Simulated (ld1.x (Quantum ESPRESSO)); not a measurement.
## Ni: PAW pseudisation with LDA (PZ), scalar-relativistic reference atom.

The input file (ld1.x (Quantum ESPRESSO) 7.5):

```
&input
   title='Ni', zed=28., rel=1, dft='PZ', iswitch=3,
   config='[Ar] 3d8 4s2 4p0',
   nld=3, rlderiv=1.65, eminld=-10.0, emaxld=5.0, deld=0.04
 /
 &inputp
   pseudotype=3, lpaw=.true., tm=.true., lloc=-2, rcloc=0.80,
   nlcc=.true., new_core_ps=.true., rcore=0.55,
   which_augfun='PSQ', rmatch_augfun_nc=.true.,
   file_pseudopw='Ni.UPF', file_wfcaegen='ae.wfc', file_wfcncgen='nc.wfc', file_beta='beta', file_chi='chi', file_wfcusgen='us.wfc'
 /
6
3S  1  0   2.00   0.00  1.00  1.20  0.0
4S  2  0   2.00   0.00  1.00  1.20  0.0
3P  2  1   6.00   0.00  1.15  1.50  0.0
4P  3  1   0.00   0.00  1.15  1.50  0.0
3D  3  2   8.00   0.00  0.60  0.80  0.0
3D  3  2   0.00  -0.25  0.60  0.80  0.0
 &test
   configts(1)='3s2 3p6 3d8 4s2 4p0'
 /
```

Command:

```bash
ld1.x < Ni.in > Ni.out
```

Output (shortened: banner, matrices, multipoles, cross overlaps and the repeated all-electron block are left out):

```
[... start of the log left out ...]
     s(4S/4S) =  1.000000  <r> =   2.7825  <r2> =    9.0536  r(max) =   2.2096
     s(4P/4P) =  1.000000  <r> =   4.2142  <r2> =   21.5588  r(max) =   3.1355

     ------------------------ End of All-electron run ------------------------

     --------------------- Generating PAW atomic setup --------------------

      Generating local potential from pseudized AE potential:
      Matching radius rcloc =   0.8000
      Enforcing V''(0)=0 (lloc=-2)

      Local pseudo, rcloc= 0.793 Estimated cut-off energy=    49.64 Ry

      Computing core charge for nlcc:

       r > 0.55 : true rho core
      Core charge pseudized with two Bessel functions
      Integrated core pseudo-charge :   2.32
      Wfc-us  3S rcutus= 1.213  Estimated cut-off energy=    36.66 Ry
      Wfc-us  4S rcutus= 1.213  Estimated cut-off energy=    74.58 Ry
      Wfc-us  3P rcutus= 1.519  Estimated cut-off energy=    37.44 Ry
      Wfc-us  4P rcutus= 1.519  Estimated cut-off energy=    71.08 Ry
      Wfc-us  3D rcutus= 0.793  Estimated cut-off energy=   178.98 Ry
      Wfc-us  3D rcutus= 0.793  Estimated cut-off energy=   180.20 Ry

     Required augmentation: PSQ   radius:    1.500000

     Q pseudized with Bessel functions
     Expected ecutrho=    1167.2089 due to l1=  2   l2=  2

 %%%%%%%%%%%%%%%%%%%%%%%%%%%%%%%%%%%%%%%%%%%%%%%%%%%%%%%%%%%%%%%%%%%%%%%%%%%%%%
     Error in routine new_paw_hamiltonian (1):
     negative rho
 %%%%%%%%%%%%%%%%%%%%%%%%%%%%%%%%%%%%%%%%%%%%%%%%%%%%%%%%%%%%%%%%%%%%%%%%%%%%%%

     stopping ...
```

The run stopped because the spherical valence density built from the smooth waves and the augmentation charge turned negative at some radius.

The run took about 0.15 s on one core of a shared server CPU.
